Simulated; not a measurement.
Consider the cleavage of the B–Si bond: `B[SiH2]N` + `COC(O)S` → `BSC(O)OC` + `N[SiH3]`.

Calculated with an electronic-structure code (gas phase, PBE0-D4/def2-TZVP geometries, no zero-point term in ΔE). CCSD(T)/CBS adds triple-zeta CCSD(T) − MP2 to the extrapolated MP2 energy (def2 sets, frozen cores). This one scheme is used for every species. DFT in def2-TZVPP. B3LYP here is the variant with VWN-RPA as its local correlation; programs differ in this. Each species was taken in one conformer, which may not be the lowest.

| level | ΔE (kJ/mol) |
| --- | --- |
| PBE0-D4 | -137.2 |
| B3LYP-D4 | -138.3 |
| r2SCAN | -142.2 |
| B3LYP | -135.1 |

What does CCSD(T)/CBS give? (An estimate is asked.)

The calculation gave: -135.4 kJ/mol. The listed levels differ from it by -1.8, -2.9, -6.8, 0.3 kJ/mol.

Largest T1 diagnostic among the species: 0.014.

From PBE to PBE0 (25 % exact exchange), in def2-TZVPP and without D4, ΔE moves by +3.9 kJ/mol. The D4 term adds −3.2 kJ/mol with B3LYP and −1.8 kJ/mol with PBE0; it sums over pairs of atoms, weighted by their polarisabilities, and B3LYP, whose exchange is more repulsive, gets the larger term.

CCSD(T)/CBS has its own doubt, a few kJ/mol and more with outer-core shells, so smaller differences from it don't rank the levels.

Wall times of runs on species here (7 to 13 atoms): PBE0-D4/def2-TZVPP single point (4 runs), 0.6 to 4 s each on 2 to 4 threads, plus one NVIDIA H100 GPU for one of the runs; PBE0-D4/def2-TZVP vibrational analysis (2 runs), 15 to 73 s each on 2 to 4 threads. They ran on various AMD EPYC, Arm Neoverse and Intel Xeon processors. The hosts and some GPUs were shared with other jobs. The program was a development build.
